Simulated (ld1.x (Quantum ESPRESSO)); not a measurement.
# Pseudopotential generation for terbium (Tb): RRKJ, PBEsol, scalar-relativistic.

```json
{"Element": "Tb (Z = 65)", "Generator": "ld1.x (Quantum ESPRESSO) 7.5", "Type": "norm-conserving RRKJ (Kleinman–Bylander form)", "Functional": "PBEsol", "Relativity": "scalar-relativistic", "Frozen core": "[Xe]", "Valence charge": "11", "Reference configuration": "4f9 5d0 6s2 6p0", "Partial waves": "6p (bound, empty): rc 3.10 bohr; 5d (bound, empty): rc 2.55 bohr; 4f (bound): rc 1.45 bohr; 6s (bound): rc 2.80 bohr", "Local potential": "the s channel", "Core correction": "none"}
```

All-electron outer shells of the reference configuration (PBEsol, scalar-relativistic, ld1.x):

```tsv
shell	level (eV)	outermost node (bohr)	outermost maximum (bohr)
5s	-47.52	0.64	1.18
5p	-24.85	0.69	1.35
6s	-3.72	1.60	3.49
4f	-3.07	–	0.56
5d	-1.32	0.78	2.12
6p	-1.15	1.96	4.83
```

Task: Does this generation succeed?

Result: No. ld1.x (Quantum ESPRESSO) 7.5 stopped with "compute_chi: n is too large": the Bessel-function wave could not be built (negative determinant in compute_phi), and the routine for χ then failed on it.

The calculation behind this lasted 0.17 s of wall time on one thread (processor not recorded).
